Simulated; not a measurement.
Results of a calculation; reference values are marked as such.
Coulomb parameter of the 5f shell of the nobelium ion No+ in the model configuration [Rn] 5f12.5 7s1 7p1.5, as a second difference U = [E(n + 0.25) + E(n - 0.25) - 2 E(n)] / (0.25)^2 with all orbitals relaxed. "Bare": the charge of the atom changes with n. "Screened": the 7p shell takes up the change at fixed total charge, which measures U(5f,5f) + U(7p,7p) - 2 U(5f,7p). Code: a radial shooting solver on a logarithmic mesh with Libxc functionals. Model: scalar-relativistic Kohn-Sham, r2SCAN, spin-unpolarised, spherical densities, finite nucleus; meta-GGA in the generalised Kohn-Sham scheme; Fermi nuclear charge, rms radius 5.9 fm (estimated from 0.836 A^(1/3) + 0.57 fm).

case,configuration,E - E(n) (eV)
start,[Rn] 5f12.5 7s1 7p1.5,0.000
bare +0.25,[Rn] 5f12.75 7s1 7p1.5,-5.961
bare -0.25,[Rn] 5f12.25 7s1 7p1.5,6.883
screened +0.25,[Rn] 5f12.75 7s1 7p1.25,-4.311
screened -0.25,[Rn] 5f12.25 7s1 7p1.75,4.757

U(bare) = 14.740 eV, U(screened by 7p) = 7.136 eV, against the Slater integral F0(5f,5f) = 24.953 eV with frozen orbitals.

Run times: 5 timed runs behind this took 0.26 to 0.36 s of wall time each (median 0.28 s), on one thread of Intel Xeon Platinum 8259CL. The hosts were shared, so the times are rough.
